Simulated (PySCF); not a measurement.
Problem. Write Cartesian coordinates for `C=C(C)O[SiH3]` as optimised with PBE0-D3(BJ)/def2-SVP.

Solution. 
```
atom  x, y, z in Å
C1    -0.502    0.951    0.997
C2    -0.574   -0.012    0.068
C3    -1.842   -0.632   -0.417
O4     0.508   -0.546   -0.555
Si5    2.115   -0.105   -0.344
H6    -1.410    1.338    1.460
H7     0.450    1.378    1.324
H8    -1.814   -1.720   -0.250
H9    -1.943   -0.476   -1.503
H10   -2.719   -0.212    0.091
H11    2.312    1.340   -0.665
H12    2.879   -0.957   -1.292
H13    2.551   -0.361    1.061
```

Orientation and origin are arbitrary. Atoms count from 1 in this order. The 5 heavy atoms lie in one plane (0.011 Å rms). Si5 (oxygen-bound silicon) is distorted tetrahedral (angles from 105.1° to 110.7°). Of the pairs four or more bonds apart, Si5···H7 is among the closest relative to their van der Waals radii: 2.78 Å, 84 % of the sum of Bondi's values. The C–C distances run from 1.340 Å (C1=C2, drawn double) to 1.492 Å (C2–C3, drawn single), a spread of 0.152 Å.

Bonds between heavy atoms (Å): C1=C2 1.340, C2–C3 1.492, C2–O4 1.358, O4–Si5 1.680.

Computed with PBE0-D3(BJ)/def2-SVP geometry optimisation, gas phase in PySCF.

Point group: Cs (every atom within 0.08 Å of its image). No frequency check. One conformer, not necessarily the lowest (C1–C2–O4–Si5 -2°).

The PBE0-D3(BJ)/def2-SVP geometry optimisation behind this (13 atoms in its input) took 38 s of wall time on one thread of Arm Neoverse V1, with a peak memory of 0.47 GiB. The host was shared with other jobs.
